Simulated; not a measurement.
Reactions of AlH3OS2, SMILES `[OH][Al]([SH])[SH]`.

Gas-phase electronic energies from the program, PBE0-D4/def2-TZVP geometries. CCSD(T)/CBS adds triple-zeta CCSD(T) − MP2 to the extrapolated MP2 energy (def2 sets, frozen cores). This one scheme is used for every species. Functionals use def2-TZVPP. One conformer a species, not always the lowest.

| reaction | CCSD/CBS(def2) (kcal/mol) | PBE-D4 (kcal/mol) | PBE0-D4 (kcal/mol) | CCSD(T)/CBS(def2) (kcal/mol) |
| --- | --- | --- | --- | --- |
| `[OH][Al]([SH])[SH]` + CH₃OH → `C[O][Al]([SH])[SH]` + H₂O | -0.2 | 0.1 | 0.0 | -0.4 |
| `[OH][Al]([SH])[SH]` + CH₃NH₂ → `C[NH][Al]([OH])[SH]` + H₂S | 5.7 | 7.0 | 7.2 | 5.9 |
| `[OH][Al]([SH])[SH]` + CH₃OH → `C[O][Al]([OH])[SH]` + H₂S | -4.4 | -2.2 | -2.2 | -3.9 |
| `[OH][Al]([SH])[SH]` + H–F → `[F][Al]([SH])[SH]` + H₂O | -11.8 | -11.5 | -11.3 | -11.6 |
| `[OH][Al]([SH])[SH]` + `O[SiH3]` → `[SiH3][O][Al]([SH])[SH]` + H₂O | -7.0 | -5.1 | -6.1 | -6.8 |

Largest T1 diagnostic: 0.012, for `C[O][Al]([OH])[SH]`.

Wall times of runs on species here (2 to 11 atoms): PBE-D4/def2-TZVPP single point (12 runs), 0.2 to 3.8 s each; PBE0-D4/def2-TZVP vibrational analysis (11 runs), 0.8 s to 10 min each. They ran on 2 to 4 threads of AMD EPYC 7R13 or Arm Neoverse V1 (where recorded). Some hosts were shared, and the program was a development build.
